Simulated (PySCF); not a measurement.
PySCF job for C2H9BO2Si, SMILES C([SiH2]C)B(O)O, M06-2X/def2-TZVP. The structure is a stationary point at B3LYP-D3(BJ)/def2-SVP. This is a generated structure with no PubChem entry under its InChIKey; it may be hypothetical. Other conformers were not sampled.

```python
import numpy as np
from pyscf import gto, scf, dft, lo
from pyscf.data import radii
from pyscf.prop.polarizability import rks as pol

mol = gto.M(
    atom='''
    Si   -1.09306431   -0.03869572   -1.12350177
    C    -2.17828647    0.30345943    0.38048277
    C     0.49231288   -0.91952523   -0.57273772
    B     1.24490180   -0.05722281    0.52052945
    O     0.94035470   -0.13850278    1.85111071
    O     2.18743245    0.87773339    0.20385826
    H    -1.83755035   -0.87177913   -2.11677153
    H    -0.72723415    1.24842830   -1.79128464
    H    -1.62218220    0.88879422    1.12984214
    H    -2.49797030   -0.64066655    0.85268132
    H    -3.08581355    0.86453066    0.10793248
    H     0.19730115   -1.90863030   -0.17954734
    H     1.11599071   -1.10183970   -1.46481435
    H     0.26992338   -0.80179326    2.04401401
    H     2.35947076    0.93335975   -0.74189685
    ''',
    basis='def2-TZVP',
    charge=0,
    spin=0,
    max_memory=1600,
    verbose=4,
)
mf = dft.RKS(mol, xc='m06-2x').density_fit(auxbasis='def2-universal-jkfit')
mf.grids.level = 4
mf.conv_tol = 1e-10
mf.max_cycle = 100
mf.kernel()
mf.analyze()

# [left out here: the lines that compute and print the populations, bond orders and multipoles]
```

It prints:

```
PySCF version 2.14.0

[INPUT] verbose = 4
[INPUT] num. atoms = 15
[INPUT] num. electrons = 56
[INPUT] charge = 0
[INPUT] spin (= nelec alpha-beta = 2S) = 0
[INPUT] symmetry False subgroup None
[INPUT] Mole.unit = angstrom
[INPUT] Symbol           X                Y                Z      unit          X                Y                Z       unit  Magmom
[INPUT]  1 Si    -1.093064310000  -0.038695720000  -1.123501770000 AA   -2.065592182437  -0.073124312993  -2.123110645764 Bohr   0.0
[INPUT]  2 C     -2.178286470000   0.303459430000   0.380482770000 AA   -4.116364849146   0.573455212617   0.719008230416 Bohr   0.0
[INPUT]  3 C      0.492312880000  -0.919525230000  -0.572737720000 AA    0.930336510796  -1.737650849328  -1.082317432008 Bohr   0.0
[INPUT]  4 B      1.244901800000  -0.057222810000   0.520529450000 AA    2.352523453978  -0.108135438978   0.983658100270 Bohr   0.0
[INPUT]  5 O      0.940354700000  -0.138502780000   1.851110710000 AA    1.777012842948  -0.261732321691   3.498092268149 Bohr   0.0
[INPUT]  6 O      2.187432450000   0.877733390000   0.203858260000 AA    4.133648246486   1.658675717486   0.385236279630 Bohr   0.0
[INPUT]  7 H     -1.837550350000  -0.871779130000  -2.116771530000 AA   -3.472466901599  -1.647423796812  -4.000118459977 Bohr   0.0
[INPUT]  8 H     -0.727234150000   1.248428300000  -1.791284640000 AA   -1.374273371931   2.359187573156  -3.385037380740 Bohr   0.0
[INPUT]  9 H     -1.622182200000   0.888794220000   1.129842140000 AA   -3.065480082144   1.679577656896   2.135092208592 Bohr   0.0
[INPUT] 10 H     -2.497970300000  -0.640666550000   0.852681320000 AA   -4.720479734298  -1.210684316670   1.611334166333 Bohr   0.0
[INPUT] 11 H     -3.085813550000   0.864530660000   0.107932480000 AA   -5.831342480972   1.633726173689   0.203962827145 Bohr   0.0
[INPUT] 12 H      0.197301150000  -1.908630300000  -0.179547340000 AA    0.372845137562  -3.606788540046  -0.339295298994 Bohr   0.0
[...]
pop of  0 Si 2px          1.99993
pop of  0 Si 2py          1.99993
pop of  0 Si 2pz          1.99993
pop of  0 Si 3px          0.69532
pop of  0 Si 3py          0.79653
pop of  0 Si 3pz          0.74562
pop of  0 Si 4px          0.00596
pop of  0 Si 4py          0.00648
pop of  0 Si 4pz          0.00669
pop of  0 Si 5px          0.00075
pop of  0 Si 5py          0.00054
pop of  0 Si 5pz          0.00068
pop of  0 Si 6px          0.00006
pop of  0 Si 6py          0.00003
pop of  0 Si 6pz          0.00005
pop of  0 Si 3dxy         0.00610
pop of  0 Si 3dyz         0.00751
pop of  0 Si 3dz^2        0.00347
pop of  0 Si 3dxz         0.00713
pop of  0 Si 3dx2-y2      0.00468
pop of  0 Si 4dxy         0.00129
pop of  0 Si 4dyz         0.00216
pop of  0 Si 4dz^2        0.00075
pop of  0 Si 4dxz         0.00212
pop of  0 Si 4dx2-y2      0.00132
pop of  0 Si 4f-3         0.00031
pop of  0 Si 4f-2         0.00050
pop of  0 Si 4f-1         0.00012
pop of  0 Si 4f+0         0.00021
pop of  0 Si 4f+1         0.00042
pop of  0 Si 4f+2         0.00040
pop of  0 Si 4f+3         0.00020
pop of  1 C 1s            1.99995
pop of  1 C 2s            1.07573
pop of  1 C 3s            0.00124
pop of  1 C 4s            0.00235
pop of  1 C 5s            0.00015
pop of  1 C 2px           1.16893
pop of  1 C 2py           1.13542
pop of  1 C 2pz           1.19905
pop of  1 C 3px           0.00155
pop of  1 C 3py           0.00139
pop of  1 C 3pz           0.00130
pop of  1 C 4px           0.00035
pop of  1 C 4py           0.00025
pop of  1 C 4pz           0.00042
pop of  1 C 3dxy          0.00075
pop of  1 C 3dyz          0.00057
pop of  1 C 3dz^2         0.00038
pop of  1 C 3dxz          0.00111
pop of  1 C 3dx2-y2       0.00082
pop of  1 C 4dxy          0.00029
pop of  1 C 4dyz          0.00034
pop of  1 C 4dz^2         0.00027
pop of  1 C 4dxz          0.00014
pop of  1 C 4dx2-y2       0.00016
pop of  1 C 4f-3          0.00031
pop of  1 C 4f-2          0.00069
pop of  1 C 4f-1          0.00003
pop of  1 C 4f+0          0.00007
pop of  1 C 4f+1          0.00049
pop of  1 C 4f+2          0.00032
pop of  1 C 4f+3          0.00006
pop of  2 C 1s            1.99995
pop of  2 C 2s            1.05764
pop of  2 C 3s            0.00091
pop of  2 C 4s            0.00210
pop of  2 C 5s            0.00014
pop of  2 C 2px           1.20678
pop of  2 C 2py           1.15409
pop of  2 C 2pz           1.16209
pop of  2 C 3px           0.00138
pop of  2 C 3py           0.00134
pop of  2 C 3pz           0.00107
pop of  2 C 4px           0.00057
pop of  2 C 4py           0.00034
pop of  2 C 4pz           0.00035
pop of  2 C 3dxy          0.00090
pop of  2 C 3dyz          0.00056
pop of  2 C 3dz^2         0.00088
pop of  2 C 3dxz          0.00048
pop of  2 C 3dx2-y2       0.00026
pop of  2 C 4dxy          0.00029
pop of  2 C 4dyz          0.00017
pop of  2 C 4dz^2         0.00032
pop of  2 C 4dxz          0.00035
pop of  2 C 4dx2-y2       0.00039
pop of  2 C 4f-3          0.00025
pop of  2 C 4f-2          0.00053
pop of  2 C 4f-1          0.00006
pop of  2 C 4f+0          0.00009
pop of  2 C 4f+1          0.00048
pop of  2 C 4f+2          0.00037
pop of  2 C 4f+3          0.00008
pop of  3 B 1s            1.99975
pop of  3 B 2s            0.68138
pop of  3 B 3s            0.00629
pop of  3 B 4s            0.00040
pop of  3 B 5s            0.00118
pop of  3 B 2px           0.55360
pop of  3 B 2py           0.56948
pop of  3 B 2pz           0.66195
pop of  3 B 3px           0.00681
pop of  3 B 3py           0.00828
pop of  3 B 3pz           0.01197
pop of  3 B 4px           0.00122
pop of  3 B 4py           0.00098
pop of  3 B 4pz           0.00185
pop of  3 B 3dxy          0.00160
pop of  3 B 3dyz          0.00419
pop of  3 B 3dz^2         0.00237
pop of  3 B 3dxz          0.00413
pop of  3 B 3dx2-y2       0.00480
pop of  3 B 4dxy          0.00049
pop of  3 B 4dyz          0.00046
pop of  3 B 4dz^2         0.00071
pop of  3 B 4dxz          0.00044
pop of  3 B 4dx2-y2       0.00028
pop of  3 B 4f-3          0.00044
pop of  3 B 4f-2          0.00057
pop of  3 B 4f-1          0.00024
pop of  3 B 4f+0          0.00030
pop of  3 B 4f+1          0.00037
pop of  3 B 4f+2          0.00015
pop of  3 B 4f+3          0.00043
pop of  4 O 1s            1.99998
pop of  4 O 2s            1.56672
pop of  4 O 3s            0.00312
pop of  4 O 4s            0.00087
pop of  4 O 5s            0.00002
pop of  4 O 2px           1.62780
pop of  4 O 2py           1.65706
pop of  4 O 2pz           1.65039
pop of  4 O 3px           0.00421
pop of  4 O 3py           0.00405
pop of  4 O 3pz           0.00394
pop of  4 O 4px           0.00041
pop of  4 O 4py           0.00052
pop of  4 O 4pz           0.00043
pop of  4 O 3dxy          0.00354
pop of  4 O 3dyz          0.00133
pop of  4 O 3dz^2         0.00412
pop of  4 O 3dxz          0.00141
pop of  4 O 3dx2-y2       0.00103
pop of  4 O 4dxy          0.00020
pop of  4 O 4dyz          0.00010
pop of  4 O 4dz^2         0.00030
pop of  4 O 4dxz          0.00012
pop of  4 O 4dx2-y2       0.00007
pop of  4 O 4f-3          0.00019
pop of  4 O 4f-2          0.00015
pop of  4 O 4f-1          0.00010
pop of  4 O 4f+0          0.00034
pop of  4 O 4f+1          0.00026
pop of  4 O 4f+2          0.00004
pop of  4 O 4f+3          0.00019
pop of  5 O 1s            1.99998
pop of  5 O 2s            1.56587
pop of  5 O 3s            0.00312
pop of  5 O 4s            0.00091
pop of  5 O 5s            0.00002
pop of  5 O 2px           1.71178
pop of  5 O 2py           1.73745
pop of  5 O 2pz           1.48413
pop of  5 O 3px           0.00348
pop of  5 O 3py           0.00328
pop of  5 O 3pz           0.00533
pop of  5 O 4px           0.00043
pop of  5 O 4py           0.00049
pop of  5 O 4pz           0.00049
pop of  5 O 3dxy          0.00346
pop of  5 O 3dyz          0.00119
pop of  5 O 3dz^2         0.00426
pop of  5 O 3dxz          0.00108
pop of  5 O 3dx2-y2       0.00152
pop of  5 O 4dxy          0.00035
pop of  5 O 4dyz          0.00009
pop of  5 O 4dz^2         0.00016
pop of  5 O 4dxz          0.00009
pop of  5 O 4dx2-y2       0.00010
pop of  5 O 4f-3          0.00018
pop of  5 O 4f-2          0.00017
pop of  5 O 4f-1          0.00007
pop of  5 O 4f+0          0.00047
pop of  5 O 4f+1          0.00019
pop of  5 O 4f+2          0.00004
pop of  5 O 4f+3          0.00017
pop of  6 H 1s            1.10237
pop of  6 H 2s            0.00279
pop of  6 H 3s            0.00063
pop of  6 H 2px           0.00101
pop of  6 H 2py           0.00127
pop of  6 H 2pz           0.00170
pop of  7 H 1s            1.10740
pop of  7 H 2s            0.00255
pop of  7 H 3s            0.00065
pop of  7 H 2px           0.00028
pop of  7 H 2py           0.00295
pop of  7 H 2pz           0.00077
pop of  8 H 1s            0.86350
pop of  8 H 2s            0.00363
pop of  8 H 3s            0.00232
pop of  8 H 2px           0.00017
pop of  8 H 2py           0.00022
pop of  8 H 2pz           0.00037
pop of  9 H 1s            0.87540
pop of  9 H 2s            0.00339
pop of  9 H 3s            0.00215
pop of  9 H 2px           0.00013
pop of  9 H 2py           0.00041
pop of  9 H 2pz           0.00018
pop of  10 H 1s           0.86320
pop of  10 H 2s           0.00371
pop of  10 H 3s           0.00227
pop of  10 H 2px          0.00042
pop of  10 H 2py          0.00016
pop of  10 H 2pz          0.00009
pop of  11 H 1s           0.87016
pop of  11 H 2s           0.00343
pop of  11 H 3s           0.00209
pop of  11 H 2px          0.00015
pop of  11 H 2py          0.00055
pop of  11 H 2pz          0.00007
pop of  12 H 1s           0.86766
pop of  12 H 2s           0.00343
pop of  12 H 3s           0.00211
pop of  12 H 2px          0.00027
pop of  12 H 2py          0.00008
pop of  12 H 2pz          0.00040
pop of  13 H 1s           0.63424
pop of  13 H 2s           0.00659
pop of  13 H 3s           0.00551
pop of  13 H 2px          0.00130
pop of  13 H 2py          0.00132
pop of  13 H 2pz          0.00110
pop of  14 H 1s           0.63161
pop of  14 H 2s           0.00697
pop of  14 H 3s           0.00554
pop of  14 H 2px          0.00138
pop of  14 H 2py          0.00135
pop of  14 H 2pz          0.00088
 [note: PySCF takes these on meta-Lowdin orbitals]
 ** Mulliken atomic charges  **
charge of    0Si =      0.67478
charge of    1C =     -0.59486
charge of    2C =     -0.59522
charge of    3B =      0.47290
charge of    4O =     -0.53301
charge of    5O =     -0.53035
charge of    6H =     -0.10976
charge of    7H =     -0.11460
charge of    8H =      0.12979
charge of    9H =      0.11834
charge of   10H =      0.13015
charge of   11H =      0.12355
charge of   12H =      0.12606
charge of   13H =      0.34995
charge of   14H =      0.35228
Dipole moment(X, Y, Z, Debye): -1.30523, -1.67964, -1.45795
Mulliken charges [ 0.3178 -0.6149 -0.6087  0.3292 -0.4306 -0.4244 -0.029  -0.0257  0.1781
  0.1551  0.1606  0.1713  0.1649  0.3283  0.328 ] spin [0. 0. 0. 0. 0. 0. 0. 0. 0. 0. 0. 0. 0. 0. 0.]
lowdin charges [ 0.2959 -0.4702 -0.3312 -0.969   0.1882  0.1908 -0.0302 -0.0252  0.1362
  0.1293  0.1316  0.1678  0.166   0.2084  0.2116] spin [0. 0. 0. 0. 0. 0. 0. 0. 0. 0. 0. 0. 0. 0. 0.]
meta_lowdin charges [ 0.6748 -0.5949 -0.5952  0.4729 -0.533  -0.5304 -0.1098 -0.1146  0.1298
  0.1183  0.1302  0.1236  0.1261  0.3499  0.3523] spin [0. 0. 0. 0. 0. 0. 0. 0. 0. 0. 0. 0. 0. 0. 0.]
IAO charges [ 0.8307 -0.7266 -0.7408  0.5476 -0.5699 -0.5669 -0.1383 -0.1434  0.1573
  0.1459  0.1589  0.1519  0.1548  0.368   0.3708] spin [0. 0. 0. 0. 0. 0. 0. 0. 0. 0. 0. 0. 0. 0. 0.]
bond order Si1-C2: Mayer 0.958, Wiberg (Lowdin) 1.215
bond order Si1-C3: Mayer 0.933, Wiberg (Lowdin) 1.087
bond order Si1-B4: Mayer 0.044, Wiberg (Lowdin) 0.232
bond order C3-B4: Mayer 1.009, Wiberg (Lowdin) 1.257
bond order B4-O5: Mayer 1.289, Wiberg (Lowdin) 1.963
bond order B4-O6: Mayer 1.316, Wiberg (Lowdin) 1.978
bond order Si1-H7: Mayer 0.979, Wiberg (Lowdin) 0.919
bond order Si1-H8: Mayer 0.972, Wiberg (Lowdin) 0.911
bond order C2-H9: Mayer 0.938, Wiberg (Lowdin) 0.895
bond order C2-H10: Mayer 0.942, Wiberg (Lowdin) 0.904
bond order C2-H11: Mayer 0.950, Wiberg (Lowdin) 0.904
bond order C3-H12: Mayer 0.931, Wiberg (Lowdin) 0.803
bond order B4-H12: Mayer 0.004, Wiberg (Lowdin) 0.114
bond order C3-H13: Mayer 0.938, Wiberg (Lowdin) 0.807
bond order B4-H13: Mayer 0.008, Wiberg (Lowdin) 0.113
bond order B4-H14: Mayer 0.019, Wiberg (Lowdin) 0.148
bond order O5-H14: Mayer 0.878, Wiberg (Lowdin) 0.949
bond order B4-H15: Mayer 0.020, Wiberg (Lowdin) 0.149
bond order O6-H15: Mayer 0.876, Wiberg (Lowdin) 0.947
dipole / D [-1.3052 -1.6796 -1.458 ] traceless quadrupole (Buckingham) / D A [[ -0.9511  -2.265  -11.2697]
 [ -2.265    1.9926  -6.0055]
 [-11.2697  -6.0055  -1.0415]]
ESP charges [ 0.7319 -0.7412 -0.8953  0.7412 -0.6411 -0.644  -0.1601 -0.1587  0.1897
  0.1769  0.1822  0.2107  0.1943  0.4037  0.4099]
Isotropic polarizability 70.2566576806
Polarizability anisotropy 10.9048892434
 [note: both in bohr^3; PySCF takes this anisotropy from the diagonal elements only, so it depends on the axes and lies slightly below that of the full tensor]
```

The run converged.
